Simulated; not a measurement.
Consider the redistribution: `C[S][AlH][CH2]F` + `[CH3][Ge]([OH])([F])[F]` → `[OH][AlH][CH2]F` + `C[S][Ge]([CH3])([F])[F]`.

Gas-phase electronic energies from the program, PBE0-D4/def2-TZVP geometries. CBS: MP2 limit from def2 TZ/QZ plus the TZ coupled-cluster correction, frozen cores. DFT in def2-TZVPP. B3LYP here is the variant with VWN-RPA as its local correlation; programs differ in this. For Ge outer-core shells are correlated without core-valence functions, which leaves a few kJ/mol of doubt a bond. Scalar relativity is left out up to krypton. Each species was taken in one conformer, which may not be the lowest.

`C[S][AlH][CH2]F`:

Z-matrix (Å, degrees):
```
C
S 1 1.824
H 1 1.089 2 108.2
H 1 1.089 2 108.2 3 118.1
H 1 1.087 2 112.2 3 -120.9
Al 2 2.163 1 106.0 3 120.7
C 6 1.985 2 125.0 1 0.0
H 6 1.583 2 116.6 1 179.9
F 7 1.399 6 115.0 2 -0.5
H 7 1.098 6 110.4 2 121.2
H 7 1.098 6 110.4 2 -122.2
```

`[CH3][Ge]([OH])([F])[F]`:

Cartesian coordinates in Å:
```
C -0.694 0.280 -1.127
Ge 0.338 0.120 0.475
O 0.413 -1.525 1.057
F 1.952 0.700 0.273
F -0.269 1.118 1.746
H -1.711 -0.059 -0.937
H -0.245 -0.332 -1.908
H -0.709 1.323 -1.443
H 0.926 -1.625 1.864
```

`[OH][AlH][CH2]F`:

```xyz
8

O    -1.610    0.931   -0.656
Al   -0.142    0.745    0.173
C     0.651   -1.059    0.028
F     1.857   -1.116    0.738
H    -2.115    1.742   -0.681
H     0.507    1.938    0.983
H     0.861   -1.341   -1.011
H    -0.009   -1.839    0.426
```

`C[S][Ge]([CH3])([F])[F]`:

Cartesian coordinates in Å:
```
C 0.455 1.205 -1.722
S -0.737 -0.170 -1.731
Ge -0.949 -0.407 0.433
C 0.512 -1.104 1.475
F -2.340 -1.403 0.669
F -1.369 1.137 1.104
H 1.418 0.903 -1.311
H 0.059 2.060 -1.177
H 0.595 1.484 -2.766
H 0.220 -1.116 2.526
H 1.392 -0.472 1.354
H 0.745 -2.117 1.146
```

```csv
level,ΔE (kJ/mol),difference from CCSD(T)/CBS
PBE-D4,-27.8,-0.8
B3LYP-D4,-31.7,-4.7
B2PLYP,-28.2,-1.2
PBE,-26.5,0.5
MP2/def2-TZVPP,-27.6,-0.6
CCSD(T)/def2-TZVPP,-24.5,2.5
MP2/def2-QZVPP,-29.3,-2.3
HF/CBS(def2),-20.9,6.1
MP2/CBS(def2),-30.1,-3.1
CCSD/CBS(def2),-27.2,-0.2
CCSD(T)/CBS,-27.0,0
```

Largest T1 diagnostic among the species: 0.012.

In def2-TZVPP, CCSD(T) changes the Hartree–Fock value by −4.3 kJ/mol (the triples alone add +0.2 kJ/mol) and MP2 changes it by −7.4 kJ/mol.

CCSD(T)/CBS has its own doubt, a few kJ/mol and more with outer-core shells, so smaller differences from it don't rank the levels.

Wall times of runs on species here (8 to 12 atoms): PBE-D4/def2-TZVPP single point (4 runs), 1.9 to 3 s each on 2 to 4 threads, plus one NVIDIA H100 GPU for one of the runs; B3LYP-D4/def2-TZVPP single point (4 runs), 3.5 to 4.7 s each on 2 to 4 threads, plus one NVIDIA H100 GPU for one of the runs; PBE0-D4/def2-TZVP relaxation (4 runs), 28 to 96 s each on 2 to 4 threads, plus one NVIDIA H100 GPU for one of the runs; PBE0-D4/def2-TZVP vibrational analysis (3 runs), 99 s to 2.1 min each on 2 to 4 threads, plus one NVIDIA H100 GPU for one of the runs. They ran on Arm Neoverse V1 or Arm Neoverse V2 (where recorded). Some hosts and some GPUs were shared, so the times are rough. The program was a development build.
